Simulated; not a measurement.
Input (wB97X-V/def2-TZVPD):

Input:
```yaml
crystal:
  periodic: [false, false, false]
  atoms:
    - {symbol: Pb, position_ang: [-0.00119146, 0.00638157, 0.63746618]}
    - {symbol: Cl, position_ang: [0.89090641, 1.01631851, -1.54608692]}
    - {symbol: Cl, position_ang: [-0.88515935, -1.04710020, -1.52874995]}
basis:
  gaussian:
    orbitals: def2-TZVPD
hamiltonian:
  xc: {name: wB97X-V}
total_charge: 1
magnetization: {spin_polarized: true, initial_magnetization: 1}
output: {forces: true}
```

End of the output:

```
mean field: 1.28 GiB planned
mean field evaluation 1: about -30272.7007 eV, gradient 3.5e1 eV
mean field evaluation 2: about -30262.0503 eV, gradient 6.4e1 eV
mean field evaluation 4: about -30283.0123 eV, gradient 2.3e0 eV
mean field evaluation 8: about -30283.0753 eV, gradient 1.4e-1 eV
mean field evaluation 16: about -30283.1325 eV, gradient 3.2e-4 eV
mean field evaluation 32: about -30281.0562 eV, gradient 6.9e-1 eV
mean field -30283.13245934 eV, -1112.8845912365 hartree, gradient 5.4e-5 eV, S^2 0.758455; 3 other end points of the search recorded, 0 dependent functions left out
the calculation of the forces begins
reference -30283.13245671 eV, -1112.8845911398 hartree; 28, 27 occupied and 120, 121 virtual orbitals, 1042 factors
Total energy: -30283.13245671 eV, -1112.8845911398 hartree
Atom 0 at    -0.001191     0.006382     0.637466 Å, force     0.000851    -0.004558    -0.455263 eV/Å
Atom 1 at     0.890906     1.016319    -1.546087 Å, force    -0.298263    -0.343747     0.230539 eV/Å
Atom 2 at    -0.885159    -1.047100    -1.528750 Å, force     0.297412     0.348304     0.224724 eV/Å
Dipole moment:    -0.001270     0.006802     0.679473 e Å
```
